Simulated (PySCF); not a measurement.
## A series of derivatives of CC(=O)O[SiH3]

Parent skeleton `[CH3:1][C:2](=[O:3])[O:4][SiH3:5]`; one hydrogen on atom 1 is replaced by X. Hydrogens on one atom are averaged.

- GFN2-xTB geometry
- NMR shieldings at PBE0/pcSseg-1/GIAO
- program: PySCF 2.14
- equivalent nuclei averaged, no solvent, one conformer, non-relativistic Hamiltonian

δ = σ(ref) − σ, references computed at the same level: 13C (186.93 ppm), 29Si (349.16 ppm), 1H (31.72 ppm) against TMS; 17O (336.08 ppm) vs H2O.

Parent (X = H): C1 24.1, C2 176.8, O3 469.0, O4 185.3, Si5 -40.7, H(C1) 2.16, H(Si5) 4.79 ppm. Effects are Δδ = δ(X) − δ(H), positive for deshielding.

Known members:
```json
{"X": "CH2SiH3", "C1": "+10.4", "C2": "+10.2", "O3": "-26.6", "O4": "+8.0", "Si5": "+1.8", "H(C1)": "+0.49", "H(Si5)": "+0.02"}
```

Four more derivatives gave (Δδ, ppm):
```
compound     C1    C2     O3     O4   Si5  H(C1)  H(Si5)
       1  +44.5  -3.6  -22.0  +12.8  +5.6  +1.64   +0.12
       2  +15.1  +0.1  -16.6   +1.6  +1.4  +0.77   +0.04
       3  +43.6  +0.6  -35.0   +2.4  +2.1  +2.17   +0.12
       4   +6.3  -2.1  -10.5   +1.8  +1.9  +1.09   +0.00
```

Their substituents are CH2F, OSiH3, SO2CH3, propynyl. Which is which?

## Answers

1: X = SO2CH3 (CS(=O)(=O)CC(=O)O[SiH3]); 2: X = CH2F (O=C(CCF)O[SiH3]); 3: X = OSiH3 (O=C(CO[SiH3])O[SiH3]); 4: X = propynyl (CC#CCC(=O)O[SiH3]).

Unscaled 17O shifts of doubly bonded oxygen tend to come out too high, by tens of ppm or more. Experimental scales use liquid or dissolved standards, which lie at an offset from isolated H2O (liquid H2O: subtract about 36 ppm).

Timing: 6 timed runs behind this (PBE0/pcSseg-1 NMR shielding; inputs of 11 to 17 atoms) needed 10 s to 1.7 min of wall time each (median 45 s), on one thread of Intel Xeon Platinum 8259CL or Intel Xeon at 2.5 GHz (where recorded). Some hosts were shared with other jobs.
